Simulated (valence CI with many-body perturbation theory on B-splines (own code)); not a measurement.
# Cn7+: input, log and results

Calculated by configuration interaction combined with many-body perturbation theory (CI+MBPT): five valence electrons over a frozen Dirac-Fock core [Rn] 5f14, radial functions for each j: 3 s, 3 p, 2 d, 2 f, with the one-electron correlation potential Σ1 (screened to all orders), the two-electron term Σ2, the three-electron term Σ3, Breit, model QED; selected single and double excitations, second order for the rest, scaled by the run's own slope (own B-spline code, finite nucleus).

Command, and the settings that its task file holds:

```sh
python run_cv.py task.json out
```

```
atom Cn  Z=112  mass_number=285  rms_radius_fm=6.0716
core [Rn] 5f14
valence 6d5
avg = 1
basis = S
breit = 1
cap = 10000
capref = 1200
cscale = 1
de = 0.0
dress = 0
eps = 2e-08
extrap = 1
h = 0.27
hh = 1
l2 = 3
lcore = 6
maxit = 60
n2 = 5
natural = 1
nlev = 20
nno = [0, 0, 0, 0, 0]
nroot = 26
nsp = [3, 3, 2, 2, 0]
pt2 = 1
qed = 1
rpa = 1
s1 = 1
s2 = 1
s3 = 1
screen = 1
tol = 2e-05
whole = 1
```

It took 33 s on 1 thread of AMD EPYC 9R45 96-Core Processor (Zen 5), with other jobs on the host.

Log. The first blocks belong to the next ion, which gives the ionisation energy. Fields: 2J, parity (1 odd), roots, reference size, generating configurations, candidates as configurations/state functions, variational space P, stored matrix elements, Davidson steps; e2 is the range of second-order energies in hartree. The first line gives the box (bohr), its intervals, the orbitals and the steps of their self-consistent field. Window is the range of levels sought, series limit the energy at which the first omitted orbital would enter, core excitation an estimate of the first excitation out of the core, left out the lowest levels not solved, and shifts from estimates the range by which levels moved from their first estimate, all in cm⁻¹.

```
rmax 13.1 intervals 62 orbitals 17 references ['6d5', '6d4 7s', '6d3 7s2', '6d4 7p', '6d3 7s 7p'] scf 6 t 0.8
2J=0 par=0 roots 2 ref 9 generators 5 cand 319/520 P 211/353 nnz 0 it 0
2J=0 par=0 roots 2 ref 9 generators 15 cand 746/1386 P 379/676 nnz 0 it 0
   second order: generators 30 cand 896/1561 e2 -0.00000 -0.00000
reference levels 512, estimated 40, window 82011 1/cm; series limit 538421, core excitation 371635
2J=5 par=0 roots 7 ref 29 generators 13 cand 995/18845 P 333/3510 nnz 2.5e+06 it 5
2J=5 par=0 roots 7 ref 29 generators 32 cand 2068/39138 P 639/7586 nnz 7.8e+06 it 7
   second order: generators 81 cand 3128/57342 e2 -0.00005 -0.00002
2J=7 par=0 roots 5 ref 23 generators 11 cand 865/17915 P 317/3525 nnz 2.6e+06 it 5
2J=7 par=0 roots 5 ref 23 generators 20 cand 1524/33121 P 560/7053 nnz 7.3e+06 it 8
   second order: generators 53 cand 2368/49168 e2 -0.00004 -0.00002
2J=3 par=0 roots 5 ref 24 generators 12 cand 823/12707 P 417/3530 nnz 2.2e+06 it 4
2J=3 par=0 roots 5 ref 24 generators 30 cand 1953/30432 P 682/6399 nnz 5.2e+06 it 6
   second order: generators 71 cand 2900/44000 e2 -0.00003 -0.00002
2J=11 par=0 roots 3 ref 8 generators 9 cand 747/13661 P 291/2518 nnz 1.4e+06 it 4
2J=11 par=0 roots 3 ref 8 generators 20 cand 1364/25104 P 430/4326 nnz 3.2e+06 it 5
   second order: generators 52 cand 2217/35996 e2 -0.00004 -0.00003
2J=1 par=0 roots 4 ref 15 generators 10 cand 601/5605 P 466/2445 nnz 0 it 5
2J=1 par=0 roots 4 ref 15 generators 26 cand 1673/13842 P 709/4008 nnz 1.9e+06 it 8
   second order: generators 66 cand 2642/22827 e2 -0.00003 -0.00002
2J=9 par=0 roots 4 ref 17 generators 11 cand 793/16377 P 364/3497 nnz 2.4e+06 it 5
2J=9 par=0 roots 4 ref 17 generators 21 cand 1285/26069 P 570/6196 nnz 5.8e+06 it 8
   second order: generators 60 cand 2600/47919 e2 -0.00005 -0.00003
2J=13 par=0 roots 1 ref 3 generators 3 cand 580/9150 P 177/1324 nnz 0 it 3
2J=13 par=0 roots 1 ref 3 generators 6 cand 822/11701 P 251/2153 nnz 0 it 4
   second order: generators 20 cand 1977/26130 e2 -0.00003 -0.00003
left out: unestimated 118064, estimated 100748, shifts from estimates -12 to 1
operators 4.7
```

The Davidson iterations converged. The settings are bad on purpose, so the numbers may not be properties of the ion.

No measured spectrum was set against this ion. As an estimate, terms of the open shell hold to 2 to 4 % of their energy, and close levels can change places; different configurations can be misplaced against each other by 1,000 to 8,000 cm⁻¹. Only levels of the ground parity were solved; by the run's estimate the other parity begins above the list, which can be wrong where configurations are misplaced. The start configuration was taken from a lighter ion of the sequence.

| Quantity | Value |
| --- | --- |
| Valence energy | -24.97853 hartree |
| Ionisation energy | 99.526 eV |
| Reference configurations for the orbitals | 6d5, 6d4 7s, 6d3 7s2, 6d4 7p, 6d3 7s 7p |
| Radial orbitals | 17 |
| Box radius | 13.13 bohr |
| Largest variational space | 7586 |
| Lowest levels | (6d3/2^4 6d5/2) J=5/2 0.0, (6d3/2^3 6d5/2^2) J=5/2 [a] 23202, (6d3/2^3 6d5/2^2) J=7/2 [a] 35906, (6d3/2^3 6d5/2^2) J=3/2 [a] 36252, (6d3/2^3 6d5/2^2) J=11/2 39509, (6d3/2^3 6d5/2^2) J=1/2 42001, (6d3/2^3 6d5/2^2) J=9/2 42383, (6d3/2^3 6d5/2^2) J=5/2 [b] 42804, (6d3/2^3 6d5/2^2) J=7/2 [b] 49972, (6d3/2^2 6d5/2^3) J=5/2 [a] 58552, (6d3/2^3 6d5/2^2) J=3/2 [b] 59710, (6d3/2^4 7s) J=1/2 64622, (6d3/2^2 6d5/2^3) J=7/2 [a] 65433, (6d3/2^2 6d5/2^3) J=11/2 68726 cm⁻¹ |

Levels are named by their leading jj configuration (3d3/2^4 stands for four electrons in 3d with j = 3/2), which in mixed levels can hold well under half, so a name can repeat and another be missing. Letters in brackets count levels of one name in rising energy.
